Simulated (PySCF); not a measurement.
# Identify the compound

Molecular formula: C6H9FOSi. Simulated spectra:

1H NMR (400 MHz, computed): δ 10.49 (m, 1H), 5.77 (m, 1H), 4.27 (m, 2H), 0.86 (m, 2H), 0.34 (m, 2H), 0.10 (m, 1H).

13C{1H} NMR (computed): δ 196.2 (C), 190.1 (CH), 131.2 (CH), 4.4 (CH2), -4.1 (CH).

- GIAO PBE0/pcSseg-1 shieldings
- GFN2-xTB geometry
- program: PySCF
- a single conformation, no solvent model, fast rotation and ring inversion assumed for equivalent nuclei, no relativistic terms

Shifts are taken against calculated references (same method and geometry level): TMS for 1H and 13C.

Question: Which candidate is it?
A. C#C[C@@H]1COC[C@H](F)[SiH2]1
B. CC#CC[SiH2]O/C=C\F
C. C=CC1=C(F)[Si@H](OC)C1
D. C=CC[SiH2]/C(F)=C/C=O
E. C[SiH2]c1ccc(CF)o1
F. O=C/C=C(\F)[SiH2]C1CC1

Answer: F. 

1. The formula gives 3 degrees of unsaturation (1 ring in the answer).
2. 5 carbon signals for 6 carbons: some carbons are equivalent by symmetry or fast rotation.
3. Carbon types of the structure: 1 × C, 3 × CH, 2 × CH2, leaving 2 H on heteroatoms.
4. δC 196.2: β carbon of a C=C–C=O unit; conjugation with the carbonyl draws π density from the β position.
5. δC 190.1: aldehyde carbonyl carbon; low-lying n→π* states of the double bond to the heteroatom give a large paramagnetic term (-249 ppm).
6. δC 131.2: α carbon of a C=C–C=O unit; an sp2 carbon of a C=C bond.
7. δH 10.49: hydrogen on an aldehyde carbonyl carbon; deshielded by the polar, anisotropic C=O bond.
8. δH 5.77: hydrogen on an α carbon of a C=C–C=O unit; attached to an sp2 carbon and in the plane of the double bond.

The others: C=CC[SiH2]/C(F)=C/C=O would give 6 carbon signals, not 5; CC#CC[SiH2]O/C=C\F would give 6 carbon signals, not 5; C#C[C@@H]1COC[C@H](F)[SiH2]1 would give 6 carbon signals, not 5; C=CC1=C(F)[Si@H](OC)C1 would give 6 carbon signals, not 5; C[SiH2]c1ccc(CF)o1 would give 6 carbon signals, not 5.

Splittings by 19F in the carbon and heteronuclear signals aren't shown, as no couplings were computed. Shifts are as computed. Against solution values, carbons near 30 ppm lie about +3 ppm off and those near 130 ppm about +5 ppm. Of 1309 compounds with measured shifts, 239 miss one by over three times the rms of a fit or turn the order of signals round; such compounds aren't used in these exercises. Multiplicities follow the n + 1 count of equivalent neighbours, as no J values were calculated; m marks all less simple cases, F and P coupling included.

Run times: 6 timed runs behind this (PBE0/pcSseg-1 NMR shielding; inputs of 18 atoms) took 57 s to 1.8 min of wall time each (median 77 s), on one thread of Arm Neoverse N1 or Intel Xeon at 2.5 GHz. The hosts were shared, so the times are rough.
